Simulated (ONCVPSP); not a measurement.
PBE ONCV dataset for Pa (Z = 91), scalar-relativistic all-electron reference.

* Element: protactinium
* Generator: ONCVPSP 4.0.1
* Type: optimised norm-conserving Vanderbilt (ONCV)
* Functional: PBE
* Relativity: scalar-relativistic
* Frozen core: [Xe] 4f14 5d10
* Valence charge: 13
* Reference configuration: 5f1 6s2 6p6 6d2 7s2
* Partial waves: 6s+7s: rc 2.30 bohr, ncon 4, nbas 7, qcut 4.3 1/bohr, 2 projectors; 6p: rc 2.50 bohr, ncon 3, nbas 6, qcut 4.4 1/bohr, 2 projectors, debl 3.5 Ha; 6d: rc 3.20 bohr, ncon 4, nbas 9, qcut 4.8 1/bohr, 2 projectors, debl 2.5 Ha; 5f: rc 1.80 bohr, ncon 5, nbas 9, qcut 10.4 1/bohr, 2 projectors, debl 2.4 Ha
* Local potential: polynomial inside 1.75 bohr (lpopt 2, dvloc0 3 Ha)
* Core correction: Teter function, fcfact 1.75, rcfact 1.25

All-electron outer shells of the reference configuration (PBE, scalar-relativistic, ld1.x):

| shell | level (eV) | outermost node (bohr) | outermost maximum (bohr) |
| --- | --- | --- | --- |
| 5d | -97.22 | 0.43 | 0.81 |
| 6s | -48.33 | 0.80 | 1.37 |
| 6p | -24.38 | 0.90 | 1.63 |
| 5f | -5.13 | 0.45 | 1.09 |
| 7s | -4.50 | 1.77 | 3.45 |
| 6d | -3.11 | 1.09 | 2.34 |

Question: Does the generator finish with these settings?

Answer: Yes, a potential is produced and its reference levels are reproduced.

Question: Estimate the cutoffs (Ha) at which the residual kinetic energy of the hardest occupied pseudo-wave falls to 1 and 0.1 mHa per electron.

Answer: 40 Ha and 45 Ha.

Question: Does the potential have ghost states?

Answer: No bound ghost flagged; no localised positive-energy state flagged.

Question: Which valence shell sets the plane-wave cutoff?

Answer: 5f: 40 Ha for 1 mHa per electron, against 8 Ha for 6s.

Question: Tests: 5f2 6s2 6p6 6d1 7s2; 5f2 6s2 6p6 6d1 7s1; 5f2 6s2 6p6 6d1 7s0; 5f2 6s2 6p5 6d1 7s2. Which has the largest error in its energy relative to the reference configuration, and how large is it?

Answer: 5f2 6s2 6p5 6d1 7s2, with -56 meV (all-electron minus pseudo) on +25.65 eV.

The ONCVPSP run behind this took 5.9 s of wall time on one thread (processor not recorded).
